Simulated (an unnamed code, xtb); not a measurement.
## C4H7BOSi: 10 structures ranked

10 gas-phase structures of C4H7BOSi, from a drawn sample of its isomers (lower ones may exist). Each was relaxed with GFN2-xTB:

A. `OC1=CC=C([SiH3])B1`, a singlet
B. `OC1=CC([SiH3])=CB1`, a singlet
C. `OC1=C([SiH3])C=CB1`, a singlet
D. `OC1=CB([SiH3])C=C1`, a singlet
E. `OC1=C([SiH3])BC=C1`, a singlet
F. `OC1=CBC([SiH3])=C1`, a singlet
G. `OB1C=CC([SiH3])=C1`, a singlet
H. `OB1C=CC=C1[SiH3]`, a singlet
I. `OC1=CC=CB1[SiH3]`, a singlet
J. `OC1=CBC=C1[SiH3]`, a singlet

Q: Which do you expect lowest at r2SCAN-D4/def2-SVP, and how would the others follow?

A: Calculated order at r2SCAN-D4/def2-SVP: H (0.0), G (4.2), F (40.2), E (40.7), J (43.8), D (44.2), A (49.1), C (49.3), B (52.4), I (54.0) kcal/mol. Less than 1 kcal/mol parts F and E; J and D; A and C, so the order within those pairs means little.

Energies above the lowest of each column, in kcal/mol; the last columns are at B3LYP-D3(BJ)/def2-SVP geometries and were run for some of them only (a dash: not run or not comparable):

```csv
structure,GFN2-xTB,HF/STO-3G,r2SCAN-D4/def2-SVP,B3LYP-D3(BJ)/def2-SVP,CCSD(T)/def2-SVP + ΔMP2/def2-TZVPP
H,0.0,0.0,0.0,0.0,0.0
G,1.3,1.2,4.2,2.8,2.7
F,24.0,39.3,40.2,–,–
E,25.2,41.2,40.7,–,–
J,24.3,43.4,43.8,–,–
D,33.1,45.7,44.2,–,–
A,29.9,47.2,49.1,–,–
C,28.7,46.1,49.3,–,–
B,28.9,46.3,52.4,–,–
I,37.1,52.5,54.0,–,–
```

Every level run on H puts it lowest or level with the lowest. Flexible structures stand in one conformer each, not always the lowest. Frequencies (GFN2-xTB) were run for G, H alone. ΔMP2 is the change of the MP2 energy from the smaller to the larger basis.

Over these structures GFN2-xTB departs from r2SCAN-D4/def2-SVP by 5.9 kcal/mol on average once a common shift is removed. The r2SCAN-D4/def2-SVP energy: about 1.8 s on a shared host (unnamed code).

Hardware used for the timed runs behind this: 2 threads of Intel Xeon 6975P-C (Granite Rapids). The machines were shared, and the unnamed code was a development build.
